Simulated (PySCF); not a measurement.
Computed with PBE-D3(BJ)/def2-TZVP run with PySCF.

```python
import json, numpy as np
from pyscf import gto, dft
from fastk import lowrank_exchange
atoms = """
C      1.337978    -0.208358     0.748016
C      0.251201    -0.012538     0.244540
N     -0.916882     0.234894    -0.387150
H      2.283689    -0.389495     1.211705
H     -1.485078     0.967418     0.034298
H     -1.470907    -0.591921    -0.602751
"""
def scf(charge, spin, dm0=None):
    mol = gto.M(atom=atoms, basis='def2-tzvp', ecp={}, charge=charge, spin=spin, verbose=4, max_memory=3780)
    mf = dft.KS(mol, xc='pbe').density_fit(auxbasis="def2-universal-jkfit")
    mf.disp = 'd3bj'
    mf.grids.level = 3
    mf.conv_tol = 1e-8
    mf.max_cycle = 60
    mf.kernel(dm0)
    if not mf.converged:
        mf = mf.newton().run(mf.mo_coeff, mf.mo_occ).undo_soscf()
    return mf
mf = scf(0, 0)
lowrank_exchange(mf)  # same exchange matrices as the stock routine, built faster for response steps
e, occ = np.ravel(mf.mo_energy), np.ravel(mf.mo_occ)
ev = 27.211386245988
occupied, empty = np.sort(e[occ > 0]) * ev, np.sort(e[occ == 0]) * ev
print("highest occupied levels (eV):", np.round(occupied[-6:], 3))
print("lowest empty levels (eV):", np.round(empty[:6], 3))
res = dict(converged=bool(mf.converged), energy=mf.e_tot, dispersion=float(mf.get_dispersion()) if mf.do_disp() else 0.0, nlc=bool(mf.do_nlc()), nao=mf.mol.nao, cycles=mf.cycles,
           occupied=occupied[-8:].tolist(), empty=empty[:8].tolist(), dipole=mf.dip_moment().tolist(), s2=float(mf.spin_square()[0]),
           mulliken=mf.mulliken_pop(verbose=3)[1].tolist(), meta_lowdin=mf.mulliken_meta(verbose=3)[1].tolist())
mf.grids = dft.gen_grid.Grids(mf.mol).set(level=1).build()  # coarser grid for the response steps
for singlet, n in ((True, 6), (False, 3)):
    td = mf.TDA(); td.singlet = singlet; td.nstates = n; td.conv_tol = 1e-4; td.kernel(); td.analyze(verbose=3)
    res["singlets" if singlet else "triplets"] = dict(e=(td.e * ev).tolist(), converged=np.ravel(td.converged).tolist(), f=td.oscillator_strength().tolist() if singlet else None)
json.dump(res, open("result.json", "w"))
```

Output (fastk is a local helper that only speeds up exchange builds; the second block of atomic charges is the meta-Löwdin one):

```
nuclear repulsion = 59.2359370488739
number of shells = 45
number of NR pGTOs = 162
number of NR cGTOs = 111
basis = def2-tzvp
ecp = {}

******** <class 'pyscf.df.df_jk.DFRKS'> ********
method = DFRKS
initial guess = minao
damping factor = 0
level_shift factor = 0
DIIS = <class 'pyscf.scf.diis.CDIIS'>
diis_start_cycle = 1
diis_space = 8
diis_damp = 0
SCF conv_tol = 1e-08
SCF conv_tol_grad = None
SCF max_cycles = 60
direct_scf = False
XC library pyscf.dft.libxc version 7.1.2
    S. Lehtola, C. Steigemann, M. J. T. Oliveira, and M. A. L. Marques,  SoftwareX 7, 1–5 (2018)
XC functionals = pbe
    J. P. Perdew, K. Burke, and M. Ernzerhof,  Phys. Rev. Lett. 77, 3865 (1996)
    J. P. Perdew, K. Burke, and M. Ernzerhof,  Phys. Rev. Lett. 78, 1396 (1997)
    J. P. Perdew, K. Burke, and M. Ernzerhof,  Phys. Rev. Lett. 77, 3865 (1996)
    J. P. Perdew, K. Burke, and M. Ernzerhof,  Phys. Rev. Lett. 78, 1396 (1997)
radial grids:
    Treutler-Ahlrichs [JCP 102, 346 (1995); DOI:10.1063/1.469408] (M4) radial grids

becke partition: Becke, JCP 88, 2547 (1988); DOI:10.1063/1.454033
grids dens level: 3
symmetrized grids: False
small_rho_cutoff = 0
Initial guess from minao.
tot grids = 71568
Calc dispersion correction with DFTD3.
Parameters: xc=pbe, version=d3bj, atm=False
init E= -132.839882291873
  HOMO = -0.276443811495714  LUMO = -0.050498144241154  gap/eV = 6.14829
cycle= 1 E= -132.508219618756  delta_E= 0.332  |g|= 0.507  |ddm|=  2.4
  HOMO = -0.103999115761166  LUMO = 0.00254417308763877  gap/eV = 2.89919
cycle= 2 E= -132.415992956843  delta_E= 0.0922  |g|= 0.747  |ddm|=  3.1
  HOMO = -0.189230860706285  LUMO = 0.00473246490080718  gap/eV = 5.27801
cycle= 3 E= -132.548507244824  delta_E= -0.133  |g|= 0.312  |ddm|= 2.51
  HOMO = -0.197367353249618  LUMO = -0.00417200076596126  gap/eV = 5.25711
cycle= 4 E= -132.574020939214  delta_E= -0.0255  |g|= 0.0365  |ddm|= 0.261
  HOMO = -0.193886910490122  LUMO = -0.0031111323181481  gap/eV = 5.19127
cycle= 5 E= -132.57427275868  delta_E= -0.000252  |g|= 0.0132  |ddm|= 0.0945
  HOMO = -0.193678476574696  LUMO = -0.00333519995056752  gap/eV = 5.17950
cycle= 6 E= -132.574301360246  delta_E= -2.86e-05  |g|= 0.00517  |ddm|= 0.0139
  HOMO = -0.193754473091538  LUMO = -0.0032094541952812  gap/eV = 5.18499
cycle= 7 E= -132.574307298932  delta_E= -5.94e-06  |g|= 0.000473  |ddm|= 0.00783
  HOMO = -0.193731498071024  LUMO = -0.00323322865196277  gap/eV = 5.18372
cycle= 8 E= -132.574307360567  delta_E= -6.16e-08  |g|= 7.39e-05  |ddm|= 0.00128
  HOMO = -0.193725199397079  LUMO = -0.00322815384398757  gap/eV = 5.18369
cycle= 9 E= -132.574307362124  delta_E= -1.56e-09  |g|= 1.53e-05  |ddm|= 0.000152
  HOMO = -0.193725044292222  LUMO = -0.00322886108498144  gap/eV = 5.18367
Extra cycle  E= -132.574307361894  delta_E= 2.3e-10  |g|= 3.39e-05  |ddm|= 5.15e-05
converged SCF energy = -132.574307361894
highest occupied levels (eV): [-13.995 -13.091 -12.05   -8.688  -6.522  -5.272]
lowest empty levels (eV): [-0.088  0.142  1.229  1.805  1.981  2.926]
Calc dispersion correction with DFTD3.
Parameters: xc=pbe, version=d3bj, atm=False
Dipole moment(X, Y, Z, Debye): -1.93225, -0.09447,  0.18752
 ** Mulliken atomic charges  **
charge of    0C =     -0.46093
charge of    1C =      0.21940
charge of    2N =     -0.40600
charge of    3H =      0.14910
charge of    4H =      0.24921
charge of    5H =      0.24922
 ** Mulliken atomic charges  **
charge of    0C =     -0.29834
charge of    1C =      0.03188
charge of    2N =     -0.41448
charge of    3H =      0.16925
charge of    4H =      0.25584
charge of    5H =      0.25584
tot grids = 22896

******** <class 'pyscf.tdscf.rks.TDA'> for <class 'pyscf.df.df_jk.DFRKS'> ********
nstates = 6 singlet
deg_eia_thresh = 1.000e-03
wfnsym = None
conv_tol = 0.0001
eigh lindep = 1e-12
eigh level_shift = 0
eigh max_cycle = 100

Excitation energies (eV)
[5.29140944 5.47313992 6.49413186 6.85456962 7.18340595 7.29304388]

** Singlet excitation energies and oscillator strengths **
Excited State   1:      5.29141 eV    234.31 nm  f=0.0036
Excited State   2:      5.47314 eV    226.53 nm  f=0.0008
Excited State   3:      6.49413 eV    190.92 nm  f=0.0005
Excited State   4:      6.85457 eV    180.88 nm  f=0.0062
Excited State   5:      7.18341 eV    172.60 nm  f=0.0052
Excited State   6:      7.29304 eV    170.00 nm  f=0.0030

******** <class 'pyscf.tdscf.rks.TDA'> for <class 'pyscf.df.df_jk.DFRKS'> ********
nstates = 3 triplet
deg_eia_thresh = 1.000e-03
wfnsym = None
conv_tol = 0.0001
eigh lindep = 1e-12
eigh level_shift = 0
eigh max_cycle = 100

Excitation energies (eV)
[5.01300728 5.06255704 5.45812648]

** Triplet excitation energies and oscillator strengths **
Excited State   1:      5.01301 eV    247.32 nm  f=0.0000
Excited State   2:      5.06256 eV    244.90 nm  f=0.0000
Excited State   3:      5.45813 eV    227.16 nm  f=0.0000
```

Cost: about 24 core-seconds (a rough figure).
